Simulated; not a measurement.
The numbers below are computed, except where a source is named.
Neutral tungsten, 74 electrons, occupied as [Xe] 4f14 5d4.5 6s1.5 (fractional occupations, a model configuration). Level of theory: Dirac Kohn-Sham, Wu-Cohen GGA, spin-unpolarised, spherical densities, point nucleus; open shells fill j = l - 1/2 first (a radial shooting solver on a logarithmic mesh with Libxc functionals).

Spin-orbit splittings of the eigenvalues, e(l+1/2) - e(l-1/2), with zeta = 2 splitting/(2l+1) and mean radii in bohr:

shell  occ.  splitting (eV)  zeta (eV)  <r> j=l-1/2  <r> j=l+1/2
2p        6            1353      902.0      0.06365      0.07161
3p        6           292.5      195.0       0.1906       0.2053
3d       10           63.61      25.44       0.1797       0.1842
4p        6           67.85      45.23       0.4546       0.4879
4d       10           12.50      4.999       0.5048       0.5162
4f       14           2.237     0.6392       0.6034       0.6132
5p        6           9.776      6.518        1.180        1.287
5d      4.5          0.6802     0.2721        2.090        2.203
6p        0          0.4473     0.2982        4.580        5.202

Timing: the run behind this took 0.18 s (wall time) on one thread (processor not recorded).
